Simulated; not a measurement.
C2H6SSi, SMILES `C=C([SiH3])S`, 10 atoms. Total charge 0; spin multiplicity 1. All runs use 2 threads of an Arm Neoverse V2 on a shared host. Correlated methods freeze the cores.

**Question.** How many basis functions does each run have, and how long does it take? RKS HSE06 (plane-wave form)-D4/def2-TZVPP energy; RKS ωB97M-V/def2-QZVPP energy; RKS PBE0-D4/def2-QZVPP energy; RKS PBE-QIDH (frozen core)/def2-TZVPP energy; RKS ωB97X-V/def2-TZVPP energy; RHF-MP2/def2-QZVPP energy; RKS PBE0-D4/def2-TZVP relaxation (6 steps); RKS PBE0-D4/def2-TZVP frequencies; RKS SPW92 (LDA)/def2-TZVPP energy; RHF-CCSD(T)/def2-SVP energy; direct RPA on PBE orbitals/def2-TZVPP energy; RHF-CCSD(T)/def2-TZVPP energy. (Estimate.)

**Answer.** The calculation gave: Other jobs shared the machine, so times are rough.

| level | job | functions | wall time | peak host memory (GiB) |
| --- | --- | --- | --- | --- |
| RKS SPW92 (LDA)/def2-TZVPP | energy | 230 | 1.7 s | 0.27 |
| RHF-CCSD(T)/def2-SVP | energy | 94 | 4 s | 0.32 |
| RKS HSE06 (plane-wave form)-D4/def2-TZVPP | energy | 230 | 4.5 s | 0.54 |
| direct RPA on PBE orbitals/def2-TZVPP | energy | 230 | 7 s | 0.5 |
| RKS PBE-QIDH (frozen core)/def2-TZVPP | energy | 230 | 8 s | 0.53 |
| RKS ωB97X-V/def2-TZVPP | energy | 230 | 11 s | 0.63 |
| RKS PBE0-D4/def2-QZVPP | energy | 434 | 13 s | 1.3 |
| RKS PBE0-D4/def2-TZVP | relaxation (6 steps) | 172 | 29 s | 0.39 |
| RKS ωB97M-V/def2-QZVPP | energy | 434 | 30 s | 1.6 |
| RHF-MP2/def2-QZVPP | energy | 434 | 37 s | 2.3 |
| RHF-CCSD(T)/def2-TZVPP | energy | 230 | 110 s | 3.7 |
| RKS PBE0-D4/def2-TZVP | frequencies | 172 | 2.9 min | 0.4 |
